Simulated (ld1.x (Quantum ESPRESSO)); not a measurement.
**Scattering properties, RRKJ potential for selenium (Se)**

selenium, norm-conserving RRKJ (Kleinman–Bylander form), made with ld1.x (Quantum ESPRESSO) 7.5 (BLYP, scalar-relativistic). Core [Ne] 3s2, reference 3p6 3d10 4s1 4p5. Waves: 4s (bound): rc 1.25 bohr; 3p (bound): rc 0.90 bohr; 3d (bound): rc 0.65 bohr. Local part: all-electron potential smoothed inside 1.05 bohr (lloc = -1). Core correction: none.

Occupied shells without a wave of their own: 4p. They enter only through the test configuration that unscreens the potential.

The phase is arctan(r·u′/u) with u = r·R(r), unwrapped; energies in Ry, scanned from -13 to 5 Ry. A pole is an energy at which the radial function vanishes at the test radius. The pseudo phase is shifted by a multiple of π to meet the all-electron one at the reference energy, and phase errors are pseudo minus all-electron; the curves can meet again beyond the range given. Levels narrower than the energy grid can be missing from the lists of poles.

| channel | radius (bohr) | reference energy (Ry) | poles, all-electron | poles, pseudo | unbroken range about the reference energy with phases within 0.05 rad | phase error 1 Ry above the reference energy (rad) |
| --- | --- | --- | --- | --- | --- | --- |
| s | 1.36 | -1.32 | none | -5.21 | above -4.3 | +0.005 |
| p | 1.36 | -11.34 | -11.07 | -11.07 | below 0.4 | +0.000 |
| d | 1.36 | -4.01 | -3.48 | -3.47 | below 3.0 | +0.002 |

Note: ghost state, extra bound levels that the all-electron valence spectrum of the same l lacks: s at -72.0 eV. A true bound ghost makes a file unfit for plane-wave use.

Phases in the s channel:

| E (Ry) | all-electron | pseudo |
| --- | --- | --- |
| -13.00 | 1.362 | 4.467 |
| -12.04 | 1.344 | 4.453 |
| -11.08 | 1.326 | 4.438 |
| -10.12 | 1.308 | 4.419 |
| -9.16 | 1.286 | 4.395 |
| -8.20 | 1.261 | 4.365 |
| -7.24 | 1.231 | 4.324 |
| -6.28 | 1.192 | 4.249 |
| -5.32 | 1.141 | 2.312 |
| -4.36 | 1.069 | 1.120 |
| -3.40 | 0.964 | 0.981 |
| -2.44 | 0.794 | 0.800 |
| -1.48 | 0.504 | 0.504 |
| -0.52 | 0.025 | 0.029 |
| 0.44 | -0.524 | -0.513 |
| 1.40 | -0.909 | -0.897 |
| 2.36 | -1.132 | -1.123 |
| 3.32 | -1.266 | -1.261 |
| 4.28 | -1.354 | -1.351 |

Cost: the calculation behind this took 3.9 s on one thread (processor not recorded).
